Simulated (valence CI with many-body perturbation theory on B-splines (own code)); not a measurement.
From CI to CI+MBPT in At61+

Computed by configuration interaction combined with many-body perturbation theory (CI+MBPT): six valence electrons over a frozen Dirac-Fock core [Ar], a basis of 7 s, 7 p, 8 d, 6 f, 4 g, 1 h functions for each j, with the one-electron correlation potential Σ1, the two-electron term Σ2, the three-electron term Σ3, Breit, model QED; selected CI, second order for the rest, scaled by the run's own slope (own B-spline code, finite nucleus).

The last digits are not significant, and no measured levels were compared; by estimate large intervals hold to a few tenths of a per cent, small ones and those within an open d or f shell to about a per cent. Core correlation moves these levels by up to 19000 cm⁻¹, and in measured spectra 5 to 20 % of such shifts remained as error; rates that hang on mixing are uncertain with them. Among the levels kept, up to 1100 cm⁻¹ of a level comes from second order outside the variational space, and about a tenth of that is noise between levels of different J, which matters for small intervals. The list stops below the first excitations out of the core. Only levels of the ground parity were solved; by the run's estimate the other parity begins above the list, which can be wrong where configurations are misplaced.

Each rung adds one term. CI alone is the Dirac-Coulomb CI over the frozen core; QED comes last and gives the full result, which names the levels. Energies are above (3d3/2^4 3d5/2^2) J=4 on the same rung, in cm⁻¹.

Levels are named by their leading jj configuration (3d3/2^4 stands for four electrons in 3d with j = 3/2), which in mixed levels can hold well under half, so a name can repeat and another be missing. Letters in brackets count levels of one name in rising energy.

```tsv
Level	CI alone	+ Σ1	+ Σ2	+ Σ3	+ Breit	Full
(3d3/2^4 3d5/2^2) J=2	75204	75240	71282	70198	79579	79585
(3d3/2^4 3d5/2^2) J=0	257949	258106	250943	250360	270470	270528
(3d3/2^3 3d5/2^3) J=3 [a]	1032780	1035860	1041800	1043040	1027500	1030330
(3d3/2^3 3d5/2^3) J=4 [a]	1042070	1045120	1052340	1053360	1031510	1034310
(3d3/2^3 3d5/2^3) J=1 [a]	1077490	1080590	1084350	1085150	1077270	1080100
(3d3/2^3 3d5/2^3) J=6	1136060	1139150	1148430	1147160	1100730	1103530
(3d3/2^3 3d5/2^3) J=5	1129510	1132600	1139560	1139660	1104180	1106980
(3d3/2^3 3d5/2^3) J=2 [a]	1191910	1195020	1196180	1195260	1178090	1180890
(3d3/2^3 3d5/2^3) J=3 [b]	1209400	1212530	1214320	1215120	1192130	1194950
(3d3/2^3 3d5/2^3) J=0	1289540	1292670	1289460	1292090	1275080	1277860
(3d3/2^3 3d5/2^3) J=4 [b]	1349450	1352640	1353510	1353070	1328650	1331490
(3d3/2^3 3d5/2^3) J=1 [b]	1344580	1347770	1344990	1346520	1341660	1344490
(3d3/2^3 3d5/2^3) J=2 [b]	1357380	1360610	1358530	1359630	1345450	1348310
(3d3/2^3 3d5/2^3) J=3 [c]	1363030	1366200	1364530	1364950	1349270	1352080
(3d3/2^2 3d5/2^4) J=2 [a]	2116880	2123030	2133860	2134520	2103220	2108860
(3d3/2^2 3d5/2^4) J=0	2137530	2143670	2153500	2155760	2129810	2135430
(3d3/2^2 3d5/2^4) J=4 [a]	2180890	2187050	2198990	2198920	2153100	2158720
(3d3/2^2 3d5/2^4) J=3 [a]	2205290	2211440	2220670	2222200	2184120	2189730
(3d3/2^2 3d5/2^4) J=5	2230590	2236780	2249460	2249280	2192020	2197660
(3d3/2^2 3d5/2^4) J=6	2269600	2275790	2290090	2288790	2218260	2223890
(3d3/2^2 3d5/2^4) J=3 [b]	2292810	2299030	2306840	2307710	2264280	2269920
(3d3/2^2 3d5/2^4) J=1	2301520	2307690	2312650	2314160	2280610	2286210
(3d3/2^2 3d5/2^4) J=4 [b]	2333960	2340160	2347860	2348750	2295140	2300760
(3d3/2^2 3d5/2^4) J=2 [b]	2345460	2351670	2356340	2356210	2313800	2319410
(3d3/2^2 3d5/2^4) J=2 [c]	2453780	2460030	2463770	2463640	2430890	2436510
(3d3/2^2 3d5/2^4) J=4 [c]	2507550	2513830	2518560	2519140	2476580	2482230
```

Question: How does the ionisation energy move along the ladder, and which term matters most?

Answer: CI alone 6591.9, + Σ1 6594.1, + Σ2 6607.6, + Σ3 6607.9, + Breit 6604.3, + QED 6604.4 eV. The largest step is Σ2, 13.5 eV. NIST lists 6604 ± 12 eV (theoretical).

Run time: the run behind this needed 4.8 min of wall time on one thread of Intel Xeon at 2.3 GHz. The host was shared with other jobs, which can slow a run.
